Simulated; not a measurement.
Reactions of `F[CH2][GeH2][SH]`.

Program: an electronic-structure code. Geometries: PBE0-D4/def2-TZVP. ΔE: electronic, gas phase. CCSD(T)/CBS adds triple-zeta CCSD(T) − MP2 to the extrapolated MP2 energy (def2 sets, frozen cores). This one scheme is used for every species. DFT in def2-TZVPP. For Ge outer-core shells are correlated without core-valence functions, which leaves a few kJ/mol of doubt a bond. Scalar relativity is left out up to krypton. Each species was taken in one conformer, which may not be the lowest.

```csv
reaction,HF/CBS(def2) (kcal/mol),r2SCAN-D4 (kcal/mol),CCSD/CBS(def2) (kcal/mol),CCSD(T)/CBS(def2) (kcal/mol)
`F[CH2][GeH2][SH]` + PH₃ → `[PH2][GeH2][SH]` + fluoromethane,-12.8,-13.3,-12.7,-12.9
`F[CH2][GeH2][SH]` + `FC(Cl)Cl` → `[SH][GeH2][Cl]` + `FCC(F)Cl`,-42.6,-35.9,-36.9,-36.0
`F[CH2][GeH2][SH]` + `OBCl` → `OB(Cl)CF` + `[SH][GeH3]`,-3.1,-2.4,-1.7,-1.3
`F[CH2][GeH2][SH]` + `O[SiH2]O` → `O[SiH2]OCF` + `[SH][GeH3]`,1.7,5.7,6.8,7.1
`F[CH2][GeH2][SH]` + `[Cl][Zn][Cl]` → `F[CH2][GeH2][Cl]` + `[SH][Zn][Cl]`,3.3,1.6,2.8,2.6
`F[CH2][GeH2][SH]` + `N#C[SiH2]C#N` → `N#[C][GeH2][SH]` + `N#C[SiH2]CF`,-2.2,-0.5,-0.5,-0.3
`F[CH2][GeH2][SH]` + CH₄ → `[CH3][GeH2][SH]` + fluoromethane,-4.6,-1.8,-3.4,-3.1
`F[CH2][GeH2][SH]` + `C[SiH2]BN` → `C[SiH2][GeH2][SH]` + `NBCF`,-17.9,-18.2,-17.8,-17.6
`F[CH2][GeH2][SH]` + `N[SiH3]` → `N[SiH2][GeH2][SH]` + fluoromethane,-8.6,-10.2,-9.8,-9.9
`F[CH2][GeH2][SH]` + `[GeH3][S][GeH3]` → `F[CH2][GeH2][GeH3]` + `S[S][GeH3]`,29.4,24.9,25.7,25.5
```

Largest T1 diagnostic: 0.014, for `N#C[SiH2]C#N`.

Wall times of runs on species here (3 to 12 atoms): PBE0-D4/def2-TZVPP single point (28 runs), 0.25 to 11 s each; PBE0-D4/def2-TZVP vibrational analysis (23 runs), 1.7 s to 3.4 min each. They ran on 2 to 4 threads of various AMD EPYC, Arm Neoverse and Intel Xeon processors (where recorded). Some hosts were shared with other jobs. The program was a development build.
